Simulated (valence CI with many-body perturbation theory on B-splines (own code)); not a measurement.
## No79+: magnetic and hyperfine properties of the levels

Method: valence CI with perturbative core correlation (CI+MBPT): five valence electrons over a frozen Dirac-Fock core [Ar], a basis of 7 s, 7 p, 8 d, 6 f, 4 g, 1 h functions for each j, with the one-electron correlation potential Σ1 (screened to all orders), the two-electron term Σ2, the three-electron term Σ3, Breit, model QED; selected single and double excitations, second order for the rest, scaled by the run's own slope (own B-spline code, finite nucleus).

The last digits are not significant, and no measured levels were compared; by estimate large intervals hold to a few tenths of a per cent, small ones and those within an open d or f shell to about a per cent. Excitations out of the core, of the other parity, are not computed and may begin above about 388 eV (a cautious bound); beyond it only levels of the ground parity were kept, without lifetimes. Only levels of the ground parity were solved; by the run's estimate the other parity begins above the list, which can be wrong where configurations are misplaced.

A/g_I is the dipole constant over the nuclear g factor μ/I (μ in nuclear magnetons, uniformly magnetised nucleus), B/Q the quadrupole constant per barn. Both hold the static response of the core; the bare values leave it out. Large factors of s and p1/2 electrons are usually good to 5 to 10 %; those of open d and f shells near neutrality can be off by tens of per cent, and small factors of p3/2, d and f electrons come from cancelling terms and can be off by a factor of two or in sign, in half-filled shells by more. B is blank for J = 1/2, where it vanishes, and for nearly pure S terms. Energies count from the lowest level.

Levels are named by their leading jj configuration (3d3/2^4 stands for four electrons in 3d with j = 3/2), which in mixed levels can hold well under half, so a name can repeat and another be missing. Letters in brackets count levels of one name in rising energy.

```
                      Level  E (eV)      g  A/g_I (MHz)  A/g_I bare  B/Q (MHz/b)  B/Q bare
      (3d3/2^4 3d5/2) J=5/2    0.00  1.199       119000      122000       250000    249000
(3d3/2^3 3d5/2^2) J=5/2 [a]  303.81  1.292        65400       69200        75200     74500
   (3d3/2^3 3d5/2^2) J=11/2  318.02  1.072       180000      182000       -42600    -44100
(3d3/2^3 3d5/2^2) J=7/2 [a]  318.77  1.150       135000      138000       260000    260000
(3d3/2^3 3d5/2^2) J=3/2 [a]  323.64  1.082       184000      186000       217000    217000
    (3d3/2^3 3d5/2^2) J=9/2  329.00  1.110       159000      161000       275000    275000
(3d3/2^3 3d5/2^2) J=5/2 [b]  336.57  1.106       163000      165000       -31400    -31100
(3d3/2^3 3d5/2^2) J=7/2 [b]  342.34  1.043       197000      199000      -298000   -298000
    (3d3/2^3 3d5/2^2) J=1/2  346.65  1.661      -106000      -99000                       
(3d3/2^3 3d5/2^2) J=3/2 [b]  374.38  0.803       319000      318000      -311000   -311000
(3d3/2^2 3d5/2^3) J=5/2 [a]  621.41  1.329        36700       40600         6030      6050
   (3d3/2^2 3d5/2^3) J=11/2  632.06  1.080       174000      176000         1580      1610
(3d3/2^2 3d5/2^3) J=7/2 [a]  634.23  1.196       111000      114000        -3600     -3610
(3d3/2^2 3d5/2^3) J=9/2 [a]  636.07  1.127       148000      151000       -10000    -10000
   (3d3/2^2 3d5/2^3) J=13/2  637.36  1.052       189000      191000         23.5      41.6
(3d3/2^2 3d5/2^3) J=1/2 [a]  647.63  0.379       554000      550000                       
(3d3/2^2 3d5/2^3) J=5/2 [b]  648.86  1.010       211000      213000        -7930     -7870
(3d3/2^2 3d5/2^3) J=3/2 [a]  648.86  1.139       143000      145000          569       494
(3d3/2^2 3d5/2^3) J=9/2 [b]  655.65  1.080       174000      176000         2470      2480
(3d3/2^2 3d5/2^3) J=7/2 [b]  658.93  0.965       236000      237000        -2320     -2330
(3d3/2^2 3d5/2^3) J=3/2 [b]  663.01  0.852       296000      296000        10500     10600
(3d3/2^2 3d5/2^3) J=5/2 [c]  664.97  1.037       197000      198000         6290      6210
(3d3/2^2 3d5/2^3) J=7/2 [c]  673.22  1.010       212000      213000         2100      2080
(3d3/2^2 3d5/2^3) J=1/2 [b]  674.83  1.717      -167000     -159000                       
(3d3/2^2 3d5/2^3) J=9/2 [c]  686.72  1.094       166000      168000        28100     28200
(3d3/2^2 3d5/2^3) J=3/2 [c]  711.76  1.161       130000      133000       -24100    -24200
(3d3/2^2 3d5/2^3) J=5/2 [d]  719.29  1.160       130000      133000        21400     21500
```

The calculation behind this took 38 s (wall time) on one thread of Intel Xeon at 2.3 GHz. The host was shared, so the time is rough.
